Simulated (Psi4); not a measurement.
C$_{2}$H$_{8}$ClNOSi, singlet, geometry from GFN2-xTB.

Here is a job for Psi4.
```
memory 2 GB

molecule mol {
0 1
  Si    0.558032   -0.200284   -0.446100
  O     1.787015    0.855033   -0.464049
  Cl    0.743191   -1.530466    1.061705
  N    -0.918993    0.629350   -0.167810
  C    -1.192469    1.873920   -0.850658
  C    -2.131877   -0.030145    0.259469
  H     0.761636   -0.873631   -1.720189
  H     2.023953    1.376323    0.299950
  H    -1.810660    1.713752   -1.740725
  H    -1.726475    2.552660   -0.180347
  H    -0.259340    2.337664   -1.156955
  H    -1.887203   -0.932595    0.812099
  H    -2.700805    0.638607    0.910458
  H    -2.764892   -0.299249   -0.593666
}

set basis sto-3g
set reference rks

energy('pbe')
print_variables()
```

Q: Give the total energy at the level PBE/STO-3G run with Psi4.

A: -949.0416 Eh

Q: Estimate the number of basis functions that PBE/STO-3G returns for this input.

A: 46

Q: What is the computed nuclear repulsion energy (PBE/STO-3G)?

A: 398.5527 Eh
